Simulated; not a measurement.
Single points on cis-Fe(SiCl3)2(CO)4 (FeSi₂C₄Cl₆O₄).

```yaml
crystal:
  periodic: [false, false, false]
  atoms:
    - {symbol: C, position_ang: [-0.430335, 0.098024, -2.259425]}
    - {symbol: C, position_ang: [-2.270135, 0.074852, -0.388264]}
    - {symbol: C, position_ang: [-0.207198, 1.797473, -0.235718]}
    - {symbol: C, position_ang: [-0.356676, -1.761349, -0.311675]}
    - {symbol: Cl, position_ang: [-0.484185, -1.707721, 2.882445]}
    - {symbol: Cl, position_ang: [1.125088, 1.214351, 2.727860]}
    - {symbol: Cl, position_ang: [-2.171087, 1.132628, 2.598162]}
    - {symbol: Cl, position_ang: [2.467691, -1.190425, -2.281917]}
    - {symbol: Cl, position_ang: [2.970793, 1.552359, -0.484779]}
    - {symbol: Cl, position_ang: [2.673322, -1.423438, 1.001879]}
    - {symbol: Fe, position_ang: [-0.467740, 0.029728, -0.456866]}
    - {symbol: O, position_ang: [-0.468514, 0.168775, -3.409335]}
    - {symbol: O, position_ang: [-3.422624, 0.081685, -0.408881]}
    - {symbol: O, position_ang: [-0.078941, 2.937942, -0.125311]}
    - {symbol: O, position_ang: [-0.317002, -2.912325, -0.256464]}
    - {symbol: Si, position_ang: [-0.461471, 0.136567, 1.922644]}
    - {symbol: Si, position_ang: [1.899024, -0.229126, -0.514357]}
basis:
  gaussian: {orbitals: def2-SVP, initial_orbitals: start.molden}
hamiltonian: {xc: pbe, dispersion: d4}
scf: {omitted_lower_state_checks: [starts]}
output: {orbitals: {seedname: orbitals}}
```

The file start.molden holds the orbitals of an earlier run on this structure, at another level or in another basis.

```sh
$ dft run in.yaml --threads 2 --pin off --events-out ev --progress --plain --max-ram 22528MiB --backend cuda --devices 0, --max-vram 18GiB
```

Output, abridged:

```
Functional definition: PBE
3146 factors; their error is unknown
mean field evaluation 1: about -137526.0531 eV, gradient 2.0e1 eV
mean field evaluation 2: about -137527.0220 eV, gradient 9.1e-1 eV
mean field evaluation 4: about -137526.8569 eV, gradient 1.0e-1 eV
mean field -137526.85693730 eV, -5054.0187733941 hartree, gradient 2.8e-5 eV, S^2 0.000000; 0 other end points of the search recorded, 0 dependent functions left out
reference -137526.85699433 eV, -5054.0187754900 hartree; 106, 106 occupied and 181, 181 virtual orbitals, 3146 factors
Total energy: -137528.17669905 eV, -5054.0672737437 hartree
Checks for a lower state left out: starts
```

It took 2.2 s on 2 threads of AMD EPYC 7R13 on a shared host and a share (18 GiB) of an NVIDIA H100 80GB HBM3, peak host memory 0.92 GiB.

First input, but with `gaussian: {orbitals: def2-TZVP, fitting: {mean_field: def2-universal-jkfit}, initial_orbitals: start.molden}`, `hamiltonian: {xc: hf}` (abridged; 2.6 s):

```
Functional definition: HF
mean field -137380.88883715 eV, -5048.6545446542 hartree, gradient 1.5e-5 eV, S^2 0.000000
Total energy: -137380.88883715 eV, -5048.6545446542 hartree
Checks for a lower state left out: starts
```

The first input with `correlation: {method: ccsd_t}` and without the key `hamiltonian` (abridged; 25 s):

```
Functional definition: HF
mean field -137330.01585547 eV, -5046.7849970606 hartree, gradient 2.2e-6 eV, S^2 0.000000
53 core orbitals not correlated: weight in the atoms' cores, before any rotation towards them, 1.000 or more for the frozen orbitals, at most 0.000 for the correlated occupied ones
second order -76.89902968 eV of doubles, -0.00000000 eV of singles
cycle   1  -70.56564609 eV  change     6.3e0 eV  update   5.3e-1
cycle   2  -75.64530863 eV  change    -5.1e0 eV  update   3.5e-1
cycle   3  -76.49831131 eV  change   -8.5e-1 eV  update   1.6e-1
cycle   4  -76.77471678 eV  change   -2.8e-1 eV  update   8.3e-2
cycle   5  -76.85032576 eV  change   -7.6e-2 eV  update   3.4e-2
cycle   6  -76.87805187 eV  change   -2.8e-2 eV  update   1.8e-2
cycle   7  -76.84443229 eV  change    3.4e-2 eV  update   6.2e-3
cycle   8  -76.84260323 eV  change    1.8e-3 eV  update   3.0e-3
cycle   9  -76.84769661 eV  change   -5.1e-3 eV  update   1.2e-3
cycle  10  -76.84991169 eV  change   -2.2e-3 eV  update   6.8e-4
cycle  11  -76.84901881 eV  change    8.9e-4 eV  update   3.2e-4
cycle  12  -76.84869429 eV  change    3.2e-4 eV  update   1.5e-4
cycle  13  -76.84897402 eV  change   -2.8e-4 eV  update   4.7e-5
cycle  14  -76.84869038 eV  change    2.8e-4 eV  update   3.0e-5
cycle  15  -76.84880128 eV  change   -1.1e-4 eV  update   1.5e-5
cycle  16  -76.84883024 eV  change   -2.9e-5 eV  update   7.2e-6
perturbative correction -3.55125155 eV, -0.1305060873 hartree
Total energy: -137410.41593726 eV, -5049.7396455692 hartree
Checks for a lower state left out: starts
```

The first input with `gaussian: {orbitals: def2-TZVP, fitting: {mean_field: def2-universal-jkfit}, initial_orbitals: start.molden}`, `output: {forces: true, orbitals: {seedname: orbitals}}` (abridged; 3.5 s):

```
Functional definition: PBE
mean field -137577.73285690 eV, -5055.8884289543 hartree, gradient 4.4e-5 eV, S^2 0.000000
Total energy: -137579.05261991 eV, -5055.9369293504 hartree
Atom 0 force    -0.065778     0.046167    -0.656595 eV/Å
Atom 1 force    -0.659221     0.000487    -0.053656 eV/Å
Atom 2 force    -0.003639     0.654828    -0.041889 eV/Å
Atom 3 force    -0.085124    -0.649674    -0.041897 eV/Å
Atom 4 force    -0.021837     0.249813    -0.103970 eV/Å
Atom 5 force    -0.229094    -0.121449    -0.051433 eV/Å
Atom 6 force     0.209348    -0.105749    -0.054236 eV/Å
Atom 7 force    -0.039984     0.102477     0.213154 eV/Å
Atom 8 force    -0.120296    -0.241756    -0.024125 eV/Å
Atom 9 force    -0.048030     0.134669    -0.225434 eV/Å
Atom 10 force     0.184886    -0.012406     0.179104 eV/Å
Atom 11 force     0.023791    -0.025710     0.569278 eV/Å
Atom 12 force     0.570061    -0.013535     0.013814 eV/Å
Atom 13 force    -0.057798    -0.571347    -0.030703 eV/Å
Atom 14 force     0.006056     0.574246    -0.020746 eV/Å
Atom 15 force    -0.016556     0.012935     0.357371 eV/Å
Atom 16 force     0.353214    -0.033995    -0.028037 eV/Å
Dipole moment:    -0.372473     0.023776    -0.365219 e Å
Checks for a lower state left out: starts
```

First input, but with `gaussian: {orbitals: def2-TZVP, initial_orbitals: start.molden}`, `correlation: {method: mp2}` and without the key `hamiltonian` (abridged; 6.5 s):

```
Functional definition: HF
mean field -137380.90696135 eV, -5048.6552107063 hartree, gradient 1.9e-6 eV, S^2 0.000000
53 core orbitals not correlated: weight in the atoms' cores, before any rotation towards them, 1.000 or more for the frozen orbitals, at most 0.000 for the correlated occupied ones
second order -99.83914581 eV of doubles, -0.00000000 eV of singles
Total energy: -137480.74610716 eV, -5052.3242316416 hartree
Checks for a lower state left out: starts
```

The first input with `gaussian: {orbitals: def2-TZVP, fitting: {mean_field: def2-universal-jkfit}, initial_orbitals: start.molden}`, `hamiltonian: {xc: pbe0, dispersion: d4}` (abridged; 3.2 s):

```
Functional definition: PBE0
mean field -137582.54860332 eV, -5056.0654043713 hartree, gradient 4.1e-5 eV, S^2 0.000000
Total energy: -137583.72140365 eV, -5056.1085039882 hartree
Checks for a lower state left out: starts
```

As the first input, with `hamiltonian: {xc: pbe0, dispersion: d4}` (abridged; 3.5 s):

```
Functional definition: PBE0
mean field -137532.03050690 eV, -5054.2088985701 hartree, gradient 5.3e-5 eV, S^2 0.000000
Total energy: -137533.20330436 eV, -5054.2519980820 hartree
Checks for a lower state left out: starts
```

Geometry: PBE-D4/def2-SVP.

Correlated methods freeze 53 core orbitals; core or outer-core shells of Fe are correlated, in sets that lack core-valence functions. Single mean-field runs in def2-TZVP are fitted with def2-universal-jkfit. Another isomer (singlet) lies 0.05 eV lower at PBE0-D4/def2-TZVP; other spin states weren't run for this one.
